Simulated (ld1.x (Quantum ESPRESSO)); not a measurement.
**Pseudopotential generation for polonium (Po): PAW, Wu–Cohen, scalar-relativistic.**

- Element: Po (Z = 84)
- Generator: ld1.x (Quantum ESPRESSO) 7.5
- Type: PAW
- Functional: Wu–Cohen
- Relativity: scalar-relativistic
- Frozen core: [Xe] 4f14
- Valence charge: 16
- Reference configuration: 5d10 6s2 6p4
- Partial waves: 6s (bound): rcut 1.85, rcutus 2.05 bohr; 6s channel at 4.1 Ry: rcut 1.85, rcutus 2.05 bohr; 6p (bound): rcut 2.25, rcutus 2.55 bohr; 6p channel at 0.25 Ry: rcut 2.25, rcutus 2.55 bohr; 5d (bound): rcut 1.90, rcutus 2.05 bohr; 5d channel at -1.75 Ry: rcut 1.90, rcutus 2.05 bohr
- Local potential: all-electron potential smoothed inside 1.84 bohr (lloc = -2)
- Core correction: Bessel-smoothed model core inside 1.25 bohr
- Augmentation charge: BESSEL, radius 1.85 bohr

Poles of the logarithmic derivatives, all-electron (AE) and pseudo (PS). s: poles at -0.5 (AE) and -0.5 (PS) Ry. p: poles at 1.1 (AE) and 1.1 (PS) Ry. d: poles at -2.4, 3.7 (AE) and -2.4, 3.6 (PS) Ry. Test radius 2.75 bohr.

* Cutoffs needed: 30 Ry and 45 Ry (the cutoffs (Ry, on a coarse ladder) from which the occupation-weighted sum of valence levels, in a spherical-Bessel basis at the reference potential, stays within 10 and 1 mRy of its value at 400 Ry)
* Ghost test: no extra level below or beside the all-electron valence levels (s, p, d, f tested) (spherical-Bessel basis up to 400 Ry, 20 bohr box)
* Largest excitation error: -45 meV (all-electron minus pseudo) for 5d10 6s2 6p0, out of 7 test configurations
* Lowest eigenvalue of the overlap operator: 0.20 (d channel)

The run behind this needed 1.9 s on one thread (processor not recorded).
